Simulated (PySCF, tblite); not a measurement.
The geometries are computed with GFN2-xTB (gas phase). One conformer each, none proved a minimum here. Atom numbers follow the mapped SMILES.

Question: Rank these C–Si bonds from shortest to longest.
A. Si4–C6 in `[CH:1]#[C:2][CH2:3][Si+:4]([CH3:5])[CH2:6][F:7]` (charge +1) with C2–C3–Si4–C5 1°, C3–Si4–C6–F7 -1°
B. C2–Si4 in `[CH2:1]=[C:2]([CH3:3])[SiH2:4][CH2:5][C@@H:6]([CH3:7])[CH2:8][CH3:9]` with C1–C2–Si4–C5 110°, C2–Si4–C5–C6 -43°, Si4–C5–C6–C7 169°, C5–C6–C8–C9 164°
C. C8–Si9 in `[CH3:1]/[CH:2]=[CH:3]\[C@H:4]([F:5])[SiH2:6][S:7][CH2:8][SiH3:9]` with C2–C3–C4–F5 -150°, C3–C4–Si6–S7 -62°, C4–Si6–S7–C8 82°, Si6–S7–C8–Si9 -173°

Answer: B (1.892 Å), C (1.905 Å), A (1.918 Å).

- 1.892 Å: drawn single, fully substituted alkene carbon to SiH2 silicon
- 1.905 Å: drawn single, sp3 carbon bound to sulfur to SiH3 silicon
- 1.918 Å: drawn single, ends: silicon bonded to 3 C; sp3 C–F carbon

Question: Order the C–C distances, shortest first.
A. C3–C4 in `[CH3:1]/[CH:2]=[CH:3]\[C@H:4]([F:5])[SiH2:6][S:7][CH2:8][SiH3:9]` with C2–C3–C4–F5 -150°, C3–C4–Si6–S7 -62°, C4–Si6–S7–C8 82°, Si6–S7–C8–Si9 -173°
B. C2–C3 in `[CH:1]#[C:2][CH2:3][Si+:4]([CH3:5])[CH2:6][F:7]` (charge +1) with C2–C3–Si4–C5 1°, C3–Si4–C6–F7 -1°
C. C10–C11 in `[CH:1]#[C:2][c:3]1[cH:4][cH:5][cH:6][c:7]2[cH:8][cH:9][cH:10][c:11]-2[cH:12]1`
D. C6–C7 in `[CH2:1]=[C:2]([CH3:3])[SiH2:4][CH2:5][C@@H:6]([CH3:7])[CH2:8][CH3:9]` with C1–C2–Si4–C5 110°, C2–Si4–C5–C6 -43°, Si4–C5–C6–C7 169°, C5–C6–C8–C9 164°

Answer: C (1.399 Å), B (1.454 Å), A (1.491 Å), D (1.529 Å).

- 1.399 Å: aromatic, aromatic CH carbon to substituted aromatic carbon, in a 5-membered ring
- 1.454 Å: drawn single, alkyne carbon to sp3 carbon bound to silicon
- 1.491 Å: drawn single, alkene CH carbon to sp3 C–F carbon
- 1.529 Å: drawn single, sp3 CH carbon to methyl carbon

Cost: 4 timed runs behind this (inputs of 15 to 27 atoms) took 0.22 to 56 s of wall time each, on one thread of various Arm Neoverse and Intel Xeon processors (where recorded). Some hosts were shared, so the times are rough.
